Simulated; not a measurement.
Two isomers of C3H7ClSi: A = `C[Si]1(Cl)CC1`, B = `ClC[SiH]1CC1`.

Gas-phase electronic energies from the program, PBE0-D4/def2-TZVP geometries. CCSD(T)/CBS is the MP2 limit (def2-TZVPP, def2-QZVPP) plus CCSD(T) − MP2 in def2-TZVPP, frozen cores. Functionals use def2-TZVPP. One conformer a species, not always the lowest.

A:

```xyz
12

C    -0.949    0.013    1.625
Si   -0.312   -0.509   -0.033
Cl   -1.129   -2.297   -0.621
C     1.360   -0.102   -0.647
C     0.180    0.667   -1.342
H    -0.704   -0.729    2.387
H    -2.033    0.139    1.602
H    -0.492    0.965    1.905
H     2.034    0.504   -0.049
H     1.891   -0.807   -1.279
H     0.140    1.737   -1.163
H     0.014    0.417   -2.386
```

B:

Z-matrix (Å, degrees):
```
C
Si 1 1.873
Cl 1 1.789 2 110.4
H 1 1.090 2 112.4 3 119.6
H 1 1.090 2 110.6 3 -119.1
C 2 1.838 1 119.0 3 91.6
C 2 1.845 1 118.4 3 149.0
H 2 1.477 1 114.0 3 -60.4
H 6 1.085 2 119.7 1 -148.7
H 6 1.086 2 119.3 1 -3.3
H 7 1.086 2 119.9 1 1.5
H 7 1.085 2 119.5 1 147.5
```

Q: Which is lower in electronic energy at CCSD(T)/CBS, and by how much? (Best estimate.)

A: Computed: A, by 177.9 kJ/mol.

Q: Give E(B) − E(A) in kJ/mol with CCSD/def2-TZVPP, B2PLYP, r2SCAN-D4, PBE0-D4, PBE-D4, HF/def2-TZVPP, MP2/def2-TZVPP. (Best estimate.)

A: the program gave: CCSD/def2-TZVPP 177.9, B2PLYP 177.6, r2SCAN-D4 182.0, PBE0-D4 177.6, PBE-D4 171.8, HF/def2-TZVPP 181.9, MP2/def2-TZVPP 183.7. None reverses the order clearly.

Largest T1 diagnostic: 0.010.

From PBE to PBE0 (25 % exact exchange), in def2-TZVPP and without D4, E(B) − E(A) moves by +5.9 kJ/mol.

Wall-clock times of runs on species here (12 atoms): PBE-D4/def2-TZVPP single point (2 runs), 1.1 to 2.4 s each; r2SCAN-D4/def2-TZVPP single point (2 runs), 1.8 to 4.5 s each; MP2/def2-QZVPP single point (2 runs), 9 to 21 s each; CCSD(T)/def2-TZVPP single point (2 runs), 49 s to 2.6 min each. They ran on 4 threads of AMD EPYC 9R45 or Arm Neoverse V2. The hosts were shared, so the times are rough. The program was a development build.
